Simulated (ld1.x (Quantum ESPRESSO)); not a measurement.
## Scattering properties, TM potential for mercury

ld1.x (Quantum ESPRESSO) 7.5 input, shortened:

```
&input
   title='Hg', zed=80., rel=1, dft='PBESOL', iswitch=3,
   config='[Xe] 4f14 5d10 6s2 6p0'
 /
 &inputp
   pseudotype=2, tm=.true., lloc=1,
   nlcc=.true., rcore=1.30
 /
3
6S  1  0   2.00   0.00  1.95  1.95  0.0
5D  3  2  10.00   0.00  2.20  2.20  0.0
6P  2  1   0.00   0.00  2.80  2.80  0.0
 &test
   configts(1)='5d10 6s2 6p0'
 /
```

The phase is arctan(r·u′/u) with u = r·R(r), unwrapped; energies in Ry, scanned from -3 to 5 Ry. A pole is an energy at which the radial function vanishes at the test radius. The pseudo phase is shifted by a multiple of π to meet the all-electron one at the reference energy, and phase errors are pseudo minus all-electron; the curves can meet again beyond the range given. Levels narrower than the energy grid can be missing from the lists of poles.

```csv
channel,radius (bohr),reference energy (Ry),"poles, all-electron","poles, pseudo",unbroken range about the reference energy with phases within 0.05 rad,phase error 1 Ry above the reference energy (rad)
s,3.04,-0.50,0.37,"0.35, 4.07",below 1.6,-0.005
p,3.04,-0.07,1.66,1.57,below 2.7,-0.007
d,3.04,-0.73,"-0.61, 3.85","-0.61, 4.92",below 0.6,+0.027
```

Phases in the s channel:

```csv
E (Ry),all-electron,pseudo
-3.00,1.350,1.349
-2.76,1.336,1.335
-2.52,1.319,1.318
-2.28,1.297,1.297
-2.04,1.270,1.269
-1.80,1.231,1.230
-1.56,1.174,1.173
-1.32,1.080,1.078
-1.08,0.894,0.892
-0.84,0.422,0.419
-0.60,-0.570,-0.570
-0.36,-1.161,-1.162
-0.12,-1.387,-1.388
0.12,-1.499,-1.501
0.36,-1.568,-1.572
0.60,-1.619,-1.625
0.84,-1.660,-1.670
1.08,-1.698,-1.714
1.32,-1.737,-1.762
1.56,-1.779,-1.821
1.80,-1.830,-1.905
2.04,-1.897,-2.051
2.28,-1.994,-2.370
2.52,-2.151,-3.185
2.76,-2.444,-4.024
3.00,-3.002,-4.356
3.24,-3.672,-4.505
3.48,-4.080,-4.590
3.72,-4.287,-4.648
3.96,-4.405,-4.693
4.20,-4.480,-4.733
4.44,-4.532,-4.771
4.68,-4.571,-4.813
4.92,-4.601,-4.863
```

The calculation behind this took 1.8 s of wall time on one thread (processor not recorded).
